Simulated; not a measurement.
The numbers below are computed, except where a source is named.
Ar+, 17 electrons, occupied as [Ne] 3s2 3p4.5 4s0.5 (fractional occupations, a model configuration).

Level of theory: scalar-relativistic Kohn-Sham, BLYP, spin-polarised, spherical densities, finite nucleus; open shells are filled with parallel spins first; Fermi nuclear charge, rms radius 3.4274 fm (a radial shooting solver on a logarithmic mesh with Libxc functionals).

Energy parts (Ry):
total: -1057.14014
kinetic: 1062.80751
electron-nucleus: -2502.05360
Hartree: 443.08933
exchange-correlation: -60.98338

Orbitals (lengths in bohr, moments of r in powers of bohr; r(max) is where P^2 peaks):
orbital,occ.,eigenvalue (Ry),<r>,<r^2>,<r^4>,r(max)
1s up,1,-230.8291,0.08573,0.009888,0.0002522,0.05606
1s down,1,-230.8035,0.08572,0.009886,0.0002521,0.05606
2s up,1,-23.14944,0.4142,0.2037,0.07442,0.3385
2s down,1,-23.12722,0.4141,0.2035,0.07418,0.3386
2p up,3,-18.24197,0.3765,0.1762,0.06578,0.2803
2p down,3,-18.21046,0.3764,0.1761,0.06553,0.2805
3s up,1,-2.97526,1.347,2.095,7.176,1.154
3s down,1,-2.84204,1.355,2.125,7.455,1.155
3p up,3,-1.88456,1.509,2.686,12.79,1.240
3p down,1.5,-1.76144,1.531,2.774,13.84,1.246
3d up,0,-0.46240,2.561,8.468,167.8,1.666
4s up,0.5,-0.55021,4.065,18.72,536.1,3.564
4p up,0,-0.36796,5.008,28.53,1262,4.367

The highest occupied level is 4s up at -7.486 eV. The spin density at the nucleus is 1.065 e/bohr^3 (1s -0.244, 2s 0.121, 3s 0.118, 4s 1.070). Spin moment in Bohr magnetons: 2. The electron density at the nucleus is 4359 e/bohr^3 (large components only). The density falls to 0.001 e/bohr^3 at r = 3.90 bohr. Summed over all electrons, <r^2> = 27.29 bohr^2, which gives a Langevin (diamagnetic) susceptibility term of -21.6 x 10^-6 cm^3/mol.

Run time: the run behind this took 0.17 s of wall time on one thread (processor not recorded).
